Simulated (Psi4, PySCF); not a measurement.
PySCF was given this input:
```python
from pyscf import gto, scf, dft

mol = gto.M(
    atom='''
Ga    1.378272   -0.044728   -0.009360
Ga   -1.378272    0.044728    0.009360
N     0.046470    1.436085   -0.019792
H     0.060170    2.031895   -0.849678
H     0.072050    2.054156    0.793364
F     2.253309   -0.052446    1.485187
F     2.231611   -0.093101   -1.515644
N    -0.046470   -1.436085    0.019792
H    -0.072050   -2.054156   -0.793364
H    -0.060170   -2.031895    0.849678
F    -2.231611    0.093101    1.515644
F    -2.253309    0.052446   -1.485187
''',
    basis='sto-3g',
    charge=0,
    spin=0,
    verbose=4,
)

mf = dft.RKS(mol)
mf.xc = 'camb3lyp'
mf.grids.atom_grid = (99, 590)
mf.grids.prune = None
mf.kernel()
```

Q: Convert this to an input for Psi4.

A: This is not unique; one that fits is 
```
memory 2 GB

molecule {
0 1
Ga    1.37827249   -0.04472846   -0.00935984
Ga   -1.37827249    0.04472846    0.00935984
N     0.04647022    1.43608524   -0.01979236
H     0.06017003    2.03189541   -0.84967820
H     0.07205032    2.05415564    0.79336359
F     2.25330853   -0.05244563    1.48518667
F     2.23161052   -0.09310143   -1.51564374
N    -0.04647022   -1.43608524    0.01979236
H    -0.07205032   -2.05415564   -0.79336359
H    -0.06017003   -2.03189541    0.84967820
F    -2.23161052    0.09310143    1.51564374
F    -2.25330853    0.05244563   -1.48518667
}

set {
  basis sto-3g
  scf_type pk
  puream true
  d_convergence 1e-8
  dft_radial_points 99
  dft_spherical_points 590
}

energy('cam-b3lyp')
print_variables()
```

Both were run: PySCF gave -4308.497360 Eh and Psi4 -4308.497354 Eh, 0.006 mEh apart.
